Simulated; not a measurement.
Consider the substitution at a C–C bond: `Fc1cccc(C(F)(F)F)c1` + H–F → `Fc1cccc(F)c1` + trifluoromethane.

Program: an electronic-structure code. Geometries: PBE0-D4/def2-TZVP. ΔE: electronic, gas phase. CCSD(T)/CBS is the MP2 limit (def2-TZVPP, def2-QZVPP) plus CCSD(T) − MP2 in def2-TZVPP, frozen cores. This one scheme is used for every species. Functionals use def2-TZVPP.

Question: Is it downhill or uphill in electronic energy at CCSD(T)/CBS, and by how much? (Estimate.)

Answer: Computed: Uphill: ΔE = +55.4 kJ/mol.

Question: What do these levels give: BHLYP-D4, BHLYP, RPA@PBE/def2-TZVPP, HF/def2-QZVPP, MP2/def2-QZVPP, HF/CBS(def2)? (Estimate.)

Answer: Computed: BHLYP-D4 39.3, BHLYP 30.7, RPA@PBE/def2-TZVPP 47.5, HF/def2-QZVPP 22.7, MP2/def2-QZVPP 62.9, HF/CBS(def2) 22.7 kJ/mol.

Largest T1 diagnostic among the species: 0.012.

The D4 term adds +11.2 kJ/mol with B3LYP and +6.5 kJ/mol with PBE0; it sums over pairs of atoms, weighted by their polarisabilities, and B3LYP, whose exchange is more repulsive, gets the larger term. At CCSD(T), def2-SVP lies −8.6 kJ/mol from the extrapolated value and def2-TZVPP −4.2 kJ/mol.

B3LYP here is the variant with VWN-RPA as its local correlation; programs differ in this.

Wall-clock times of runs on species here: PBE0-D4/def2-TZVP vibrational analysis (4 runs), 1.2 s to 3 min each. They ran on 2 to 4 threads of AMD EPYC 7R13 or Arm Neoverse V2 (where recorded), plus one NVIDIA H100 GPU for 2 of the runs. Some shared hosts and GPUs; development build.
